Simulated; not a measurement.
All-electron atom: Am2+ in [Xe] 4f14 5d10 5f7 6s1.75 6p6 6d0.25 (fractional occupations, a model configuration).

Method: scalar-relativistic Kohn-Sham, BLYP, spin-unpolarised, spherical densities, finite nucleus; Fermi nuclear charge, rms radius 5.9048 fm; computed with a radial shooting solver on a logarithmic mesh with Libxc functionals.

Energy parts (eV):
| part | energy |
|---|---|
| total | -826307.63 |
| kinetic | 983894.16 |
| electron-nucleus | -2101504.58 |
| Hartree | 304937.59 |
| exchange-correlation | -13634.80 |

Orbitals (lengths in bohr, moments of r in powers of bohr; <r^-3> diverges for s and p1/2; r(90%) holds 90 % of the orbital's charge):
orbital  occ.  eigenvalue (eV)  <r^-3>       <r^4>  r(90%)      <r^2>
1s          2        -125424.5       -   1.649e-07  0.0242  0.0002390
2s          2        -23756.86       -  0.00002222  0.0854   0.003553
2p          6        -19526.37   54520  0.00002088  0.0840   0.003231
3s          2        -6070.338       -   0.0007820   0.207    0.02276
3p          6        -4904.472   13390   0.0009549   0.218    0.02471
3d         10        -3938.886    1444   0.0007403   0.206    0.02063
4s          2        -1585.125       -     0.01554   0.435     0.1043
4p          6        -1204.587    3581     0.02190   0.474     0.1227
4d         10        -837.6853   354.4     0.02724   0.503     0.1333
4f         14        -455.0812   80.32     0.02976   0.515     0.1300
5s          2        -366.8081       -      0.2685   0.883     0.4382
5p          6        -247.1262   879.9      0.4470    1.00     0.5600
5d         10        -125.5047   71.76      0.8990    1.20     0.7715
6s       1.75         -65.0192       -       6.589    1.97      2.139
6p          6         -36.9811   135.3       16.91    2.50      3.355
5f          7         -16.7370   7.369       10.54    2.14      2.147
6d       0.25         -13.5615   4.927       125.3    4.16      8.706

The highest occupied level is 6d at -13.562 eV. The electron density at the nucleus is 8.756e+06 e/bohr^3 (large components only).

The run behind this took 0.14 s (wall time) on one thread (processor not recorded).
